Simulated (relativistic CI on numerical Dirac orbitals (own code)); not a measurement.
**Inner-shell lines of Rn LXXXIII**

Calculated at this level of theory: Dirac-Coulomb-Breit CI, KLI orbitals optimised for each configuration, model QED (radiative potential, 1s self-energy scaled to tabulated hydrogen-like ionisation energies), valence Slater integrals scaled by 0.85 (own radial code, finite nucleus).

Configurations in the expansion: 1s2 2s2, 1s 2s2 2p, 1s 2s2 3p, 1s2 2s 2p, 1s 2s 2p2, 1s 2s 2p 3p. Levels of other configurations are missing.

The table holds the strongest lines. The upper levels have an inner-shell vacancy. Auger decay, open to those above the ionisation limit, is not computed, and radiative decays to configurations outside the model are missing too. Absolute energies can be off by a few tenths of a per cent, and at this charge the scaling can make term splittings too narrow, so close lines can change order. LS names give the leading component, which can be well under half, for lower levels too. Brackets number the levels in order of energy.

```csv
E (eV),Upper,Lower,A (s⁻¹),gA (s⁻¹)
82059.6,1s 2s 2p2 5P_1 [8],1s2 2s 2p 3P°_1 [3],2.23e+16,6.68e+16
82091.1,1s 2s 2p2 5P_1 [8],1s2 2s 2p 3P°_0 [2],1.14e+16,3.42e+16
82105.4,1s 2s 2p2 3D_3 [12],1s2 2s 2p 3P°_2 [4],2.24e+16,1.57e+17
82111.8,1s 2s 2p2 5P_2 [13],1s2 2s 2p 3P°_2 [4],1.46e+16,7.31e+16
82112.2,1s 2s 2p2 3D_2 [15],1s2 2s 2p 1P°_1 [5],1.48e+16,7.39e+16
82131.3,1s 2s2 2p 3P°_1 [6],1s2 2s2 1S_0 [1],2.30e+16,6.91e+16
82160.4,1s 2s 2p2 3D_1 [17],1s2 2s 2p 1P°_1 [5],1.76e+16,5.27e+16
82185.1,1s 2s 2p2 3P_1 [14],1s2 2s 2p 3P°_2 [4],1.51e+16,4.53e+16
82249.8,1s 2s 2p2 3P_0 [9],1s2 2s 2p 3P°_1 [3],3.45e+16,3.45e+16
82276.3,1s 2s 2p2 1D_2 [18],1s2 2s 2p 1P°_1 [5],7.54e+15,3.77e+16
82371.2,1s 2s 2p2 1D_2 [18],1s2 2s 2p 3P°_2 [4],6.04e+15,3.02e+16
85132.4,1s 2s 2p2 3P_1 [14],1s2 2s 2p 3P°_1 [3],1.72e+16,5.15e+16
85154.4,1s 2s 2p2 3D_2 [15],1s2 2s 2p 3P°_1 [3],2.18e+16,1.09e+17
85163.9,1s 2s 2p2 3P_1 [14],1s2 2s 2p 3P°_0 [2],1.80e+16,5.40e+16
85187.5,1s 2s 2p2 3P_0 [16],1s2 2s 2p 3P°_1 [3],3.86e+16,3.86e+16
85191.1,1s 2s 2p2 5P_3 [20],1s2 2s 2p 3P°_2 [4],1.03e+16,7.23e+16
85202.6,1s 2s 2p2 3D_1 [17],1s2 2s 2p 3P°_1 [3],1.53e+16,4.60e+16
85234.1,1s 2s 2p2 3D_1 [17],1s2 2s 2p 3P°_0 [2],2.05e+16,6.16e+16
85279.2,1s 2s 2p2 1P_1 [23],1s2 2s 2p 1P°_1 [5],4.99e+16,1.50e+17
85281.9,1s 2s2 2p 1P°_1 [11],1s2 2s2 1S_0 [1],3.93e+16,1.18e+17
85296.5,1s 2s 2p2 3P_2 [21],1s2 2s 2p 3P°_2 [4],4.62e+16,2.31e+17
85318.5,1s 2s 2p2 1D_2 [18],1s2 2s 2p 3P°_1 [3],1.40e+16,7.00e+16
85336.7,1s 2s 2p2 3S_1 [22],1s2 2s 2p 3P°_2 [4],2.47e+16,7.40e+16
85363.3,1s 2s 2p2 3P_2 [24],1s2 2s 2p 1P°_1 [5],1.32e+16,6.59e+16
85374.2,1s 2s 2p2 1P_1 [23],1s2 2s 2p 3P°_2 [4],9.16e+15,2.75e+16
85431.3,1s 2s 2p2 1S_0 [25],1s2 2s 2p 1P°_1 [5],2.72e+16,2.72e+16
85458.3,1s 2s 2p2 3P_2 [24],1s2 2s 2p 3P°_2 [4],6.57e+15,3.29e+16
97854.2,1s 2s 2p 3p 3D_3 [44],1s2 2s 2p 3P°_2 [4],4.93e+15,3.45e+16
98643.7,1s 2s 2p 3p 3S_1 [38],1s2 2s 2p 3P°_1 [3],8.41e+15,2.52e+16
98701.0,1s 2s 2p 3p 3D_1 [41],1s2 2s 2p 3P°_0 [2],9.92e+15,2.98e+16
98764.8,1s 2s 2p 3p 3P_2 [53],1s2 2s 2p 3P°_2 [4],5.80e+15,2.90e+16
98776.5,1s 2s 2p 3p 5P_3 [54],1s2 2s 2p 3P°_2 [4],4.90e+15,3.43e+16
98788.6,1s 2s 2p 3p 3P_1 [55],1s2 2s 2p 3P°_2 [4],9.81e+15,2.94e+16
98847.2,1s 2s2 3p 1P°_1 [35],1s2 2s2 1S_0 [1],1.08e+16,3.24e+16
98852.0,1s 2s 2p 3p 3D_2 [43],1s2 2s 2p 3P°_1 [3],5.32e+15,2.66e+16
```

Timing: the run behind this needed 0.46 s of wall time on one thread (processor not recorded).
